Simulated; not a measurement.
The numbers below are computed, except where a source is named.
Task: All-electron atom: Es2+ in [Rn] 5f11. Code: a radial shooting solver on a logarithmic mesh with Libxc functionals. Model: Dirac Kohn-Sham, Slater X-alpha with alpha = 0.85, spin-unpolarised, spherical densities, finite nucleus; open shells are shared between the two j in proportion to 2j + 1; Fermi nuclear charge, rms radius 5.85 fm (estimated from 0.836 A^(1/3) + 0.57 fm). Some entries of the table are withheld. Estimate them.

orbital,occ.,eigenvalue (Ry),<r> (bohr)
1s1/2,2,-10204.37,(1)
2s1/2,2,-1965.558,0.05026
2p1/2,2,-1904.892,0.04017
2p3/2,4,-1495.182,0.05140
3s1/2,2,-509.3640,0.1313
3p1/2,2,-480.6719,0.1226
3p3/2,4,-384.3172,0.1427
3d3/2,4,-338.5308,(2)
3d5/2,6,-319.8198,(3)
4s1/2,2,-136.3019,0.2832
4p1/2,2,(4),0.2799
4p3/2,4,(5),0.3183
4d3/2,4,-75.30642,0.3119
4d5/2,6,-70.62416,0.3229
4f5/2,6,(6),0.3057
4f7/2,8,(7),0.3109
5s1/2,2,-32.12425,0.5760
5p1/2,2,-26.55991,0.5930
5p3/2,4,-19.80764,0.6740
5d3/2,4,-11.60376,0.7375
5d5/2,6,-10.59806,0.7654
6s1/2,2,-5.48679,1.270
6p1/2,2,-3.82375,1.410
6p3/2,4,-2.76735,1.672
5f5/2,4.71429,-1.66627,1.092
5f7/2,6.28571,-1.52621,1.129

Result: 
(1) 1s1/2 <r> (bohr): 0.01220
(2) 3d3/2 <r> (bohr): 0.1224
(3) 3d5/2 <r> (bohr): 0.1282
(4) 4p1/2 eigenvalue (Ry): -122.8633
(5) 4p3/2 eigenvalue (Ry): -96.73873
(6) 4f5/2 eigenvalue (Ry): -42.31283
(7) 4f7/2 eigenvalue (Ry): -41.01303

The run behind this took 0.15 s (wall time) on one thread (processor not recorded).
